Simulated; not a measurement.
Results of a calculation; reference values are marked as such.
All-electron atom: Ne II in 1s1.5 2s2 2p5 3p0.5 (fractional occupations, a model configuration). Level of theory: non-relativistic Kohn-Sham, exchange-only r2SCAN, spin-unpolarised, spherical densities, point nucleus; meta-GGA in the generalised Kohn-Sham scheme (a radial shooting solver on a logarithmic mesh with Libxc functionals).

X-ray form factor f0, the Fourier transform of the density (f0(0) = 9):

| sin(theta)/lambda (1/angstrom) | f0 (electrons) |
|---|---|
| 0.05 | 8.726 |
| 0.1 | 8.175 |
| 0.15 | 7.604 |
| 0.2 | 7.002 |
| 0.25 | 6.351 |
| 0.3 | 5.678 |
| 0.4 | 4.402 |
| 0.5 | 3.355 |
| 0.6 | 2.577 |
| 0.8 | 1.669 |
| 1 | 1.265 |
| 1.25 | 1.044 |
| 1.5 | 0.918 |
| 2 | 0.712 |

Timing: the calculation behind this took 0.04 s of wall time on one thread (processor not recorded).
